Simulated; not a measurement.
Reactions of `[SiH3]N=[C]1[CH2][GeH2]1`.

Program: an electronic-structure code. Geometries: PBE0-D4/def2-TZVP. ΔE: electronic, gas phase. CCSD(T)/CBS adds triple-zeta CCSD(T) − MP2 to the extrapolated MP2 energy (def2 sets, frozen cores). This one scheme is used for every species, atoms too. Double bonds are as drawn, so ΔE can hold a change between cis and trans. DFT in def2-TZVPP. No spin–orbit coupling; open shells (•) take unrestricted orbitals. Spin–orbit coupling would lower the free atoms: a little for C, Si; clearly for Ge. For Ge, Se outer-core shells are correlated without core-valence functions, so the limit isn't a true one: a few kJ/mol of doubt a bond, and 10 to 20 or more in all where bonds break to atoms. Scalar relativity is left out up to krypton. Each species was taken in one conformer, which may not be the lowest.

```
                                                                             reaction  PBE0-D4 (kJ/mol)  B2PLYP (kJ/mol)
                       `[SiH3]/N=[C]1/[CH2][GeH2]1` → `N=[C]1[CH2][GeH2]1` + `[SiH2]`               296              287
`[SiH3]/N=[C]1/[CH2][GeH2]1` + `N=C1OCO1` → `N=C1OC([SiH3])O1` + `N=[C]1[CH2][GeH2]1`                72               77
    `[SiH3]/N=[C]1/[CH2][GeH2]1` + `C/N=C\N` → `C/N=C/N[SiH3]` + `N=[C]1[CH2][GeH2]1`                -9               -9
     `[SiH3]/N=[C]1/[CH2][GeH2]1` + `CC[SeH]` → `CC[Se][SiH3]` + `N=[C]1[CH2][GeH2]1`               -12               -2
                          `[SiH3]/N=[C]1/[CH2][GeH2]1` → 2 C• + Ge• + 7 H• + N• + Si•              4079             4031
`[SiH3]/N=[C]1/[CH2][GeH2]1` + `S[SiH2]Cl` → `[SiH3]S[SiH2]Cl` + `N=[C]1[CH2][GeH2]1`               -16               -4
        `[SiH3]/N=[C]1/[CH2][GeH2]1` + `C#COC` → `C#COC[SiH3]` + `N=[C]1[CH2][GeH2]1`                71               78
    `[SiH3]/N=[C]1/[CH2][GeH2]1` + `NB(O)Cl` → `NB(Cl)O[SiH3]` + `N=[C]1[CH2][GeH2]1`               -23              -28
                                   `[SiH3]/N=[C]1/[CH2][GeH2]1` → `C[SiH]([GeH3])C#N`              -196             -215
```

(1) Give the CCSD(T)/CBS values in the same order. (Best estimate.)

Largest T1 diagnostic: 0.015, for `N=C1OC([SiH3])O1`.

Results:

(1) The program gave: 288, 73, -11, -9, 4080, -12, 73, -30, -212 kJ/mol.

Wall times of runs on species here (3 to 13 atoms): PBE0-D4/def2-TZVPP single point (16 runs), 0.25 to 4.8 s each; PBE0-D4/def2-TZVP relaxation (16 runs), 1.3 to 61 s each; CCSD(T)/def2-TZVPP single point (16 runs), 0.35 s to 5.4 min each; PBE0-D4/def2-TZVP vibrational analysis (11 runs), 0.9 s to 5.5 min each. They ran on 2 to 4 threads of various AMD EPYC, Arm Neoverse and Intel Xeon processors (where recorded). Some hosts were shared, and the program was a development build.
